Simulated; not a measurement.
Reactions of CH8OSSi2, SMILES `CO[SiH2]S[SiH3]`.

Isolated molecules relaxed with PBE0-D4/def2-TZVP; ΔE leaves out vibrations. CCSD(T)/CBS is the MP2 limit (def2-TZVPP, def2-QZVPP) plus CCSD(T) − MP2 in def2-TZVPP, frozen cores. This one scheme is used for every species. Functionals use def2-TZVPP. Triplets are unrestricted, without spin–orbit coupling. Elements past krypton have def2 core potentials. For Ge, Sb outer-core shells are correlated without core-valence functions, which leaves a few kJ/mol of doubt a bond. Scalar relativity is left out up to krypton. Each species was taken in one conformer, which may not be the lowest. Close contacts that the SMILES don't draw, and that count in the energies: Al···F 2.14 Å in `FC[BH][AlH2]`.

```json
{"reaction": "`CO[SiH2]S[SiH3]` → `O[SiH2]C[SiH2]S`", "CCSD(T)/CBS(def2) (kJ/mol)": "-34"}
{"reaction": "`CO[SiH2]S[SiH3]` + `FC[BH][AlH2]` → `CO[SiH2][BH][AlH2]` + `FCS[SiH3]`", "CCSD(T)/CBS(def2) (kJ/mol)": "?"}
{"reaction": "`CO[SiH2]S[SiH3]` → `[CH2]` (triplet) + `O[SiH2]S[SiH3]`", "CCSD(T)/CBS(def2) (kJ/mol)": "380"}
{"reaction": "`CO[SiH2]S[SiH3]` + NH₃ → `N[SiH2]S[SiH3]` + CH₃OH", "CCSD(T)/CBS(def2) (kJ/mol)": "49"}
{"reaction": "`CO[SiH2]S[SiH3]` + `N[SiH2]F` → `CO[SiH2]N[SiH2]F` + `[SiH3]S`", "CCSD(T)/CBS(def2) (kJ/mol)": "6"}
{"reaction": "`CO[SiH2]S[SiH3]` + NH₃ → `CO[SiH2]N` + `[SiH3]S`", "CCSD(T)/CBS(def2) (kJ/mol)": "13"}
{"reaction": "`CO[SiH2]S[SiH3]` + `BO[SiH2][GeH3]` → `BO[SiH2]S[SiH3]` + `CO[SiH2][GeH3]`", "CCSD(T)/CBS(def2) (kJ/mol)": "?"}
{"reaction": "`CO[SiH2]S[SiH3]` + `[NH2][GeH3]` → `CO[SiH2][NH][GeH3]` + `[SiH3]S`", "CCSD(T)/CBS(def2) (kJ/mol)": "?"}
{"reaction": "`CO[SiH2]S[SiH3]` → `[SiH3]S` + `CO[SiH]`", "CCSD(T)/CBS(def2) (kJ/mol)": "257"}
{"reaction": "`CO[SiH2]S[SiH3]` + `[OH][SbH2]` → `[OH][SbH][SiH3]` + `CO[SiH2]S`", "CCSD(T)/CBS(def2) (kJ/mol)": "38"}
```

Question: Fill in the missing values. (Best estimate.)

Answer: Computed: `CO[SiH2]S[SiH3]` + `FC[BH][AlH2]` → `CO[SiH2][BH][AlH2]` + `FCS[SiH3]`: +154.8 kJ/mol; `CO[SiH2]S[SiH3]` + `BO[SiH2][GeH3]` → `BO[SiH2]S[SiH3]` + `CO[SiH2][GeH3]`: +5.3 kJ/mol; `CO[SiH2]S[SiH3]` + `[NH2][GeH3]` → `CO[SiH2][NH][GeH3]` + `[SiH3]S`: -0.4 kJ/mol.

Largest T1 diagnostic: 0.015, for `CO[SiH]`.

Wall-clock times of runs on species here (3 to 14 atoms): PBE0-D4/def2-TZVPP single point (23 runs), 0.46 to 15 s each on 2 to 4 threads, plus one NVIDIA H100 GPU for 2 of the runs; CCSD(T)/def2-TZVPP single point (23 runs), 1 s to 5.5 min each on 2 to 4 threads, plus one NVIDIA H100 GPU for 4 of the runs; MP2/def2-QZVPP single point (18 runs), 4 to 39 s each on 2 to 4 threads, plus one NVIDIA H100 GPU for 2 of the runs; PBE0-D4/def2-TZVP vibrational analysis (14 runs), 1.9 s to 3.7 min each on 2 to 4 threads, plus one NVIDIA H100 GPU for one of the runs. They ran on various AMD EPYC and Arm Neoverse processors (where recorded). Some hosts and some GPUs were shared, and the program was a development build.
